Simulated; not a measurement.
Values are calculated unless marked as measured or tabulated.
Eu5+, 58 electrons, occupied as [Kr] 4d10 4f5 5s2 5p5. Level of theory: Dirac Kohn-Sham, BLYP, spin-unpolarised, spherical densities, finite nucleus; open shells fill j = l - 1/2 first; Fermi nuclear charge, rms radius 5.1115 fm (a radial shooting solver on a logarithmic mesh with Libxc functionals).

Normalised radial functions P(r) = r R(r) (large component), r in bohr:

```
   r/bohr * 4f5/2 (the largest magnitude, 1.12, reaches the edge; | marks zero)
 0.003154 *
 0.004173 *
 0.005477 *
 0.007247 *
 0.009513 *
  0.01259 *
  0.01652 *
  0.02186 *
  0.02869 *
  0.03796 *
  0.04983 *
  0.06593 |*
  0.08654 | *
   0.1145 |    *
   0.1503 |         *
   0.1989 |                  *
    0.261 |                             *
   0.3426 |                                         *
   0.4533 |                                                   *
    0.595 |                                                      *
   0.7873 |                                                 *
    1.033 |                                      *
    1.367 |                        *
    1.795 |             *
    2.375 |     *
    3.117 | *
    4.124 *
```

4f5/2: eigenvalue -68.718 eV, 0 radial nodes, <r> = 0.807 bohr, 90 % of the charge inside 1.34 bohr.

The calculation behind this took 0.13 s of wall time on one thread (processor not recorded).
